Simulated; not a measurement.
`OC[BH][AlH2]` and `OCBF` differ in one atom or group.

PBE0-D4/def2-TZVP geometries, multiplicity 1. Each molecule was computed in one conformer, which needn't be the lowest.

```
                                          property  `OC[BH][AlH2]`
  size of the dipole moment (B3LYP/def2-TZVPP) / D            1.88
             HOMO–LUMO gap (B3LYP/def2-TZVPP) / eV            5.19
                LUMO energy (PBE0/def2-TZVPP) / eV           -1.79
size of the dipole moment (ωB97M-V/def2-TZVPP) / D            1.89
                HOMO energy (PBE0/def2-TZVPP) / eV           -7.35
               HOMO–LUMO gap (PBE/def2-TZVPP) / eV            3.41
```

(1) Give the same properties after the change, and the shifts. (Estimate.)

## Answers

(1) The program gave:
```csv
property,`OCBF`,shift
size of the dipole moment (B3LYP/def2-TZVPP) / D,1.22,-0.66
HOMO–LUMO gap (B3LYP/def2-TZVPP) / eV,6.82,1.63
LUMO energy (PBE0/def2-TZVPP) / eV,-0.77,1.02
size of the dipole moment (ωB97M-V/def2-TZVPP) / D,1.22,-0.67
HOMO energy (PBE0/def2-TZVPP) / eV,-8.12,-0.77
HOMO–LUMO gap (PBE/def2-TZVPP) / eV,4.64,1.23
```

With PBE0 the HOMO falls by 0.77 eV and the LUMO rises by 1.02 eV, so the gap widens by about 1.79 eV. PBE moves the HOMO by -0.26 eV and ωB97M-V by -1.08 eV. Dipoles are sizes alone; their direction can turn.

B3LYP here is the variant with VWN-RPA as its local correlation; programs differ in this.

Positive LUMOs are unbound, so they and the gaps depend on the basis.

Wall times of runs on species here (8 to 10 atoms): PBE0-D4/def2-TZVPP single point (2 runs), 1.5 to 3.3 s each; wB97M-V/def2-TZVPP single point (2 runs), 5.5 to 14 s each; B97M-V/def2-TZVPP single point, 12 s; PBE0-D4/def2-TZVP relaxation (2 runs), 19 s to 1.7 min each; PBE0-D4/def2-TZVP vibrational analysis, 2.5 min. They ran on 2 threads of AMD EPYC 7R13 or Arm Neoverse V2. The hosts were shared with other jobs. The program was a development build.
